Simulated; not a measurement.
A set of 12 reactions (atomization), with CCSD(T)/CBS values in kJ/mol:

```
                                                 reaction      ΔE
            `[CH3][AlH][BH]N` → Al• + B• + C• + 7 H• + N•  3755.0
               `N[SiH]1C[SiH2]1` → C• + 7 H• + N• + 2 Si•  3672.5
    `C[O][Ge]([CH3])[Cl]`• → 2 C• + Cl• + Ge• + 6 H• + O•  3905.3
             `CN1[SiH2]C1O` → 2 C• + 7 H• + N• + O• + Si•  4330.2
                    `Oc1ccc2ccccc2c1` → 10 C• + 8 H• + O•  9451.4
`[NH2][AlH][SiH](F)[SiH3]` → Al• + F• + 7 H• + N• + 2 Si•  3773.3
                        `[AlH3-][SH2+]` → Al• + 5 H• + S•  1721.9
                      `[SiH3]N[SiH3]` → 7 H• + N• + 2 Si•  3109.3
                         `S=C=CCl` → 2 C• + Cl• + H• + S•  1883.3
               `[SiH3][GeH2][SH]` → Ge• + 6 H• + S• + Si•  2484.4
                       `O1P2OP3OP1OP(O2)O3` → 6 O• + 4 P•  4448.5
   `C[C@@]1(F)N[Si@@H]1N` → 2 C• + F• + 7 H• + 2 N• + Si•  4836.1
```

Computed with an electronic-structure code on PBE0-D4/def2-TZVP structures; ΔE is electronic, products minus reactants. CCSD(T)/CBS adds triple-zeta CCSD(T) − MP2 to the extrapolated MP2 energy (def2 sets, frozen cores). Small cases extrapolate CCSD(T) itself. DFT in def2-TZVPP. B3LYP here is the variant with VWN-RPA as its local correlation; programs differ in this. No spin–orbit coupling; open shells (•) take unrestricted orbitals. Spin–orbit coupling would lower the free atoms: a little for Al, B, C, Cl, F, O, S, Si; clearly for Ge. Bonds to Ge are less sure, by a few kJ/mol each and by 10 to 20 or more in all where they break to atoms, as the def2 sets lack core-valence functions. Scalar relativity is left out up to krypton. Each species was taken in one conformer, which may not be the lowest.

(1) Give the mean, mean absolute and largest difference (level minus CCSD(T)/CBS, kJ/mol) for: PBE-D4, B3LYP-D4, ωB97X-V, ωB97M-V, B2PLYP, PBE0, HF/def2-TZVPP, CCSD/def2-TZVPP, HF/def2-QZVPP, MP2/def2-QZVPP, SCS-MP2/def2-QZVPP, HF/CBS(def2), MP2/CBS(def2), CCSD/CBS(def2). (Best estimate.)

The largest T1 diagnostic in the set is 0.018, for Al• (customary mark 0.045).

CCSD(T)/CBS is a level of theory with its own doubt, and the functionals carry their triple-zeta basis error, so these figures describe this set and don't rank the functionals.

## Answers

(1) The program gave:
```tsv
level	mean	mean absolute	largest
PBE-D4	88.5	111.3	440.3
B3LYP-D4	4.5	14.4	56.4
ωB97X-V	26.2	26.2	94.1
ωB97M-V	21.9	26.3	109.8
B2PLYP	-45.5	45.5	-91.3
PBE0	-15.9	51.4	171.9
HF/def2-TZVPP	-1156.8	1156.8	-2515.5
CCSD/def2-TZVPP	-186.3	186.3	-425.6
HF/def2-QZVPP	-1149.1	1149.1	-2507.4
MP2/def2-QZVPP	24.6	62.5	229.6
SCS-MP2/def2-QZVPP	16.0	21.7	78.7
HF/CBS(def2)	-1147.9	1147.9	-2506.1
MP2/CBS(def2)	72.0	85.1	323.7
CCSD/CBS(def2)	-69.5	69.5	-198.0
```

Wall times of runs on species here (5 to 19 atoms): PBE-D4/def2-TZVPP single point (12 runs), 0.85 to 8.5 s each on 2 to 4 threads, plus one NVIDIA H100 GPU for 4 of the runs; wB97X-V/def2-TZVPP single point (12 runs), 2.4 to 18 s each on 2 to 4 threads, plus one NVIDIA H100 GPU for 4 of the runs; PBE0-D4/def2-TZVP relaxation (12 runs), 4.1 s to 2.1 min each on 2 to 4 threads, plus one NVIDIA H100 GPU for 4 of the runs; PBE0-D4/def2-TZVP vibrational analysis (8 runs), 21 s to 4.4 min each on 2 to 4 threads, plus one NVIDIA H100 GPU for 2 of the runs. They ran on various AMD EPYC, Arm Neoverse and Intel Xeon processors (where recorded). Some hosts and some GPUs were shared, so the times are rough. The program was a development build.
